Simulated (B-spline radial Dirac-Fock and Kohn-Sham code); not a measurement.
## Magnetic form factor of the 5d shell of Cm²⁶⁺

System: curium as Cm²⁶⁺, 1s2 2s2 2p6 3s2 3p6 3d10 4s2 4p6 4d10 4f14 5s2 5p6 5d2.

Model: relativistic Hartree-Fock (Dirac-Fock) wave functions, averaged over the configuration. Program: a radial finite-basis atomic code. ⟨j_K⟩ is the integral of the 5d radial density with the spherical Bessel function j_K(4πsr), s = sin θ/λ.

```tsv
s (Å⁻¹)	⟨j0⟩	⟨j2⟩	⟨j4⟩
0	1.0000	0.0000	0.0000
0.05	0.9899	0.0040	0.0000
0.1	0.9600	0.0159	0.0001
0.15	0.9118	0.0347	0.0004
0.2	0.8477	0.0591	0.0013
0.25	0.7708	0.0875	0.0030
0.3	0.6846	0.1178	0.0060
0.35	0.5929	0.1482	0.0104
0.4	0.4994	0.1767	0.0164
0.45	0.4076	0.2016	0.0243
0.5	0.3207	0.2215	0.0338
0.6	0.1709	0.2432	0.0568
0.7	0.0624	0.2392	0.0825
0.8	-0.0027	0.2130	0.1065
0.9	-0.0301	0.1719	0.1248
1	-0.0301	0.1248	0.1346
1.1	-0.0140	0.0795	0.1348
1.2	0.0083	0.0416	0.1261
1.4	0.0454	-0.0030	0.0907
1.6	0.0566	-0.0106	0.0490
```

Radial moments of the shell: ⟨r²⟩ = 0.5525, ⟨r⁴⟩ = 0.4236, ⟨r⁶⟩ = 0.4135 in powers of bohr.

Values without a named source are computed, but for edge energies of neutral atoms, which are taken from tables.
